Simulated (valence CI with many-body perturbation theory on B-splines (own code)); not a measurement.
## Es⁸⁴⁺: E2, M1 decay

Computed by configuration interaction combined with many-body perturbation theory (CI+MBPT): five valence electrons over a frozen Dirac-Fock core [Ne], a basis of 11 s, 11 p, 10 d, 8 f, 5 g, 2 h functions for each j, with the one-electron correlation potential Σ1, the two-electron term Σ2, the three-electron term Σ3, Breit, model QED; selected CI, second order for the rest, scaled by the run's own slope (own B-spline code, finite nucleus).

The last digits are not significant, and no measured levels were compared; by estimate large intervals hold to a few tenths of a per cent, small ones and those within an open d or f shell to about a per cent. Among the levels kept, up to 3500 cm⁻¹ of a level comes from second order outside the variational space, and about a tenth of that is noise between levels of different J, which matters for small intervals.

Lines 1 to 46 of 46 in falling wavelength, among levels below 4184.8 eV, chosen from the decays that carry over 1 % of a level's rate. Wavelengths and rates use the calculated energies. Electric multipoles are in the length gauge, E1 and E2 with the static RPA response of the core. Weak lines are less certain than strong ones. Lines between different terms over intervals too small for the method are left out, as are lines whose strength nearly cancels.

Levels are named by their leading jj configuration (3d3/2^4 stands for four electrons in 3d with j = 3/2), which in mixed levels can hold well under half, so a name can repeat and another be missing. Letters in brackets count levels of one name in rising energy.

| λ vac (nm) | Upper | Lower | Type | A (s⁻¹) | Branch % |
| --- | --- | --- | --- | --- | --- |
| 3.976 | (3s^2 3p1/2 3p3/2 3d5/2) J=9/2 | (3s^2 3p1/2 3p3/2 3d3/2) J=7/2 | M1 | 1.71e+08 | 12.2 |
| 0.8469 | (3s^2 3p3/2^2 3d5/2) J=7/2 | (3s^2 3p1/2 3p3/2 3d5/2) J=7/2 [b] | M1 | 2.59e+09 | 3.0 |
| 0.8459 | (3s^2 3p3/2^2 3d5/2) J=9/2 | (3s^2 3p1/2 3p3/2 3d5/2) J=7/2 [b] | M1 | 8.23e+09 | 10.7 |
| 0.8450 | (3s^2 3p1/2 3p3/2 3d5/2) J=7/2 [a] | (3s^2 3p1/2^2 3d5/2) J=5/2 | M1 | 1.69e+10 | 77.6 |
| 0.8352 | (3s^2 3p1/2 3p3/2 3d5/2) J=9/2 | (3s^2 3p1/2^2 3d5/2) J=5/2 | E2 | 1.23e+09 | 87.7 |
| 0.8335 | (3s^2 3p1/2 3p3/2 3d3/2) J=5/2 [a] | (3s^2 3p1/2^2 3d3/2) J=3/2 | M1 | 9.46e+09 | 29.4 |
| 0.8335 | (3s^2 3p1/2 3p3/2 3d3/2) J=5/2 [a] | (3s^2 3p1/2^2 3d3/2) J=3/2 | E2 | 6.05e+08 | 1.9 |
| 0.8310 | (3s^2 3p3/2^2 3d5/2) J=7/2 | (3s^2 3p1/2 3p3/2 3d5/2) J=5/2 [a] | M1 | 1.40e+10 | 16.0 |
| 0.8306 | (3s^2 3p1/2 3p3/2 3d5/2) J=5/2 [a] | (3s^2 3p1/2^2 3d5/2) J=5/2 | M1 | 1.09e+10 | 1.1 |
| 0.8301 | (3s^2 3p1/2 3p3/2^2) J=3/2 | (3s^2 3p1/2^2 3p3/2) J=3/2 | M1 | 2.88e+10 | 97.6 |
| 0.8301 | (3s^2 3p1/2 3p3/2^2) J=3/2 | (3s^2 3p1/2^2 3p3/2) J=3/2 | E2 | 6.65e+08 | 2.3 |
| 0.8295 | (3s^2 3p1/2 3p3/2 3d3/2) J=1/2 [a] | (3s^2 3p1/2^2 3d3/2) J=3/2 | M1 | 1.60e+10 | 2.8 |
| 0.8285 | (3s^2 3p3/2^2 3d5/2) J=5/2 [a] | (3s^2 3p1/2 3p3/2 3d5/2) J=3/2 [b] | M1 | 1.04e+10 | 14.0 |
| 0.8278 | (3s^2 3p3/2^3) J=3/2 | (3s^2 3p1/2 3p3/2^2) J=1/2 | M1 | 7.20e+09 | 5.2 |
| 0.8265 | (3s^2 3p3/2^2 3d5/2) J=7/2 | (3s^2 3p1/2 3p3/2 3d5/2) J=9/2 | M1 | 3.38e+09 | 3.9 |
| 0.8265 | (3s^2 3p3/2^2 3d5/2) J=7/2 | (3s^2 3p1/2 3p3/2 3d5/2) J=9/2 | E2 | 1.11e+09 | 1.3 |
| 0.8255 | (3s^2 3p3/2^2 3d5/2) J=9/2 | (3s^2 3p1/2 3p3/2 3d5/2) J=9/2 | M1 | 1.19e+10 | 15.5 |
| 0.8255 | (3s^2 3p3/2^2 3d5/2) J=9/2 | (3s^2 3p1/2 3p3/2 3d5/2) J=9/2 | E2 | 1.25e+09 | 1.6 |
| 0.8245 | (3s^2 3p1/2 3p3/2 3d3/2) J=7/2 | (3s^2 3p1/2^2 3d3/2) J=3/2 | E2 | 1.40e+09 | 20.2 |
| 0.8217 | (3s^2 3p1/2 3p3/2^2) J=5/2 | (3s^2 3p1/2^2 3p3/2) J=3/2 | M1 | 4.82e+09 | 25.0 |
| 0.8217 | (3s^2 3p1/2 3p3/2^2) J=5/2 | (3s^2 3p1/2^2 3p3/2) J=3/2 | E2 | 2.38e+09 | 12.3 |
| 0.8182 | (3s^2 3p3/2^2 3d5/2) J=1/2 | (3s^2 3p1/2 3p3/2 3d5/2) J=3/2 [a] | M1 | 2.62e+10 | 3.2 |
| 0.8171 | (3s^2 3p3/2^2 3d5/2) J=7/2 | (3s^2 3p1/2 3p3/2 3d5/2) J=7/2 [a] | M1 | 9.23e+09 | 10.5 |
| 0.8162 | (3s^2 3p3/2^2 3d5/2) J=9/2 | (3s^2 3p1/2 3p3/2 3d5/2) J=7/2 [a] | M1 | 9.18e+09 | 12.0 |
| 0.8162 | (3s^2 3p3/2^2 3d5/2) J=9/2 | (3s^2 3p1/2 3p3/2 3d5/2) J=7/2 [a] | E2 | 1.04e+09 | 1.4 |
| 0.8152 | (3s^2 3p3/2^3) J=3/2 | (3s^2 3p1/2 3p3/2^2) J=5/2 | M1 | 7.51e+09 | 5.4 |
| 0.8152 | (3s^2 3p3/2^3) J=3/2 | (3s^2 3p1/2 3p3/2^2) J=5/2 | E2 | 3.73e+09 | 2.7 |
| 0.8093 | (3s^2 3p1/2 3p3/2^2) J=1/2 | (3s^2 3p1/2^2 3p3/2) J=3/2 | M1 | 1.51e+10 | 84.4 |
| 0.8093 | (3s^2 3p1/2 3p3/2^2) J=1/2 | (3s^2 3p1/2^2 3p3/2) J=3/2 | E2 | 1.82e+09 | 10.2 |
| 0.8071 | (3s^2 3p3/2^3) J=3/2 | (3s^2 3p1/2 3p3/2^2) J=3/2 | M1 | 3.02e+10 | 21.9 |
| 0.8063 | (3s^2 3p3/2^2 3d5/2) J=5/2 [a] | (3s^2 3p1/2 3p3/2 3d5/2) J=5/2 [a] | M1 | 1.98e+09 | 2.7 |
| 0.8037 | (3s^2 3p3/2^2 3d5/2) J=5/2 [a] | (3s^2 3p1/2 3p3/2 3d5/2) J=3/2 [a] | M1 | 2.48e+09 | 3.3 |
| 0.8020 | (3s^2 3p3/2^2 3d5/2) J=5/2 [a] | (3s^2 3p1/2 3p3/2 3d5/2) J=9/2 | E2 | 1.74e+09 | 2.3 |
| 0.7932 | (3s^2 3p3/2^2 3d5/2) J=5/2 [a] | (3s^2 3p1/2 3p3/2 3d5/2) J=7/2 [a] | M1 | 1.58e+10 | 21.3 |
| 0.5874 | (3s 3p1/2^2 3p3/2 3d3/2) J=5/2 [a] | (3s^2 3p1/2^2 3p3/2) J=3/2 | E2 | 3.23e+09 | 1.6 |
| 0.5843 | (3s 3p1/2^2 3d3/2^2) J=3/2 | (3s^2 3p1/2^2 3d3/2) J=3/2 | E2 | 2.84e+09 | 1.7 |
| 0.5828 | (3s 3p1/2^2 3p3/2 3d3/2) J=7/2 | (3s^2 3p1/2^2 3p3/2) J=3/2 | E2 | 5.26e+09 | 2.8 |
| 0.5802 | (3s 3p1/2^2 3d3/2^2) J=5/2 | (3s^2 3p1/2^2 3d3/2) J=3/2 | E2 | 1.09e+10 | 5.3 |
| 0.5716 | (3s 3p1/2^2 3d3/2^2) J=1/2 | (3s^2 3p1/2^2 3d3/2) J=3/2 | E2 | 8.18e+09 | 4.2 |
| 0.5006 | (3s 3p1/2^2 3d3/2 3d5/2) J=5/2 [b] | (3s^2 3p1/2^2 3d3/2) J=3/2 | E2 | 1.74e+10 | 1.1 |
| 0.5002 | (3s 3p1/2^2 3d5/2^2) J=7/2 | (3s^2 3p1/2^2 3d5/2) J=5/2 | E2 | 3.66e+10 | 1.3 |
| 0.4989 | (3s 3p1/2^2 3d3/2 3d5/2) J=7/2 [b] | (3s^2 3p1/2^2 3d3/2) J=3/2 | E2 | 2.08e+10 | 1.3 |
| 0.4985 | (3s 3p1/2^2 3d5/2^2) J=3/2 | (3s^2 3p1/2^2 3d5/2) J=5/2 | E2 | 3.09e+10 | 1.0 |
| 0.4981 | (3s 3p1/2^2 3d3/2 3d5/2) J=3/2 [b] | (3s^2 3p1/2^2 3d3/2) J=3/2 | E2 | 2.10e+10 | 1.3 |
| 0.4971 | (3s 3p1/2^2 3p3/2 3d5/2) J=1/2 | (3s^2 3p1/2^2 3p3/2) J=3/2 | E2 | 2.06e+10 | 1.2 |
| 0.4964 | (3s 3p1/2^2 3d3/2 3d5/2) J=1/2 | (3s^2 3p1/2^2 3d3/2) J=3/2 | E2 | 2.39e+10 | 1.4 |

Cost: the calculation behind this took 2.5 min on one thread of Arm Neoverse V1. The host was shared with other jobs, which can slow a run.
